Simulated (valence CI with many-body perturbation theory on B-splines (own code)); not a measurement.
# Cm³²⁺ in brief

Level of theory: valence CI with perturbative core correlation (CI+MBPT): four valence electrons over a frozen Dirac-Fock core [Kr] 4d10 4f14, a basis of 9 s, 9 p, 8 d, 6 f, 3 g, 1 h functions for each j, with the one-electron correlation potential Σ1 (screened to all orders), the two-electron term Σ2, the three-electron term Σ3, Breit, model QED; selected single and double excitations, second order for the rest, scaled by the run's own slope (own B-spline code, finite nucleus).

The last digits are not significant, and no measured levels were compared; by estimate large intervals hold to a few tenths of a per cent, small ones and those within an open d or f shell to about a per cent. The list stops below the first excitations out of the core.

Levels are named by their leading jj configuration (3d3/2^4 stands for four electrons in 3d with j = 3/2), which in mixed levels can hold well under half, so a name can repeat and another be missing.

Rates and lifetimes use the calculated energies. Strong lines usually hold to 10 to 20 %, long lifetimes can be off by a factor of two.

What is the ground level?

(5s^2 5p1/2^2) J=0, composition 69 % 5s²5p² ³P + 31 % 5s²5p² ¹S.

Among levels below 203.12 eV, which E1 lines absorb most strongly from the ground level?

to (5s 5p1/2^2 5p3/2) J=1 at 7.112 nm, f = 1.02.

Where does the other parity begin?

At (5s 5p1/2^2 5p3/2) J=2, 165.08 eV.

Name the longest-lived excited levels whose lifetime is computed, and their main decay.

(5s^2 5p1/2 5p3/2) J=2 at 93.11 eV lives 1.59 μs, mostly by E2 to (5s^2 5p1/2^2) J=0; (5s^2 5p1/2 5p3/2) J=1 at 90.30 eV lives 223 ns, mostly by M1 to (5s^2 5p1/2^2) J=0.

What is the ionisation energy?

1140.2 eV; NIST lists 1140 ± 60 eV (theoretical).

The calculation behind this took 97 s of wall time on one thread of AMD EPYC 7R43 (Zen 3). The host was shared with other jobs.
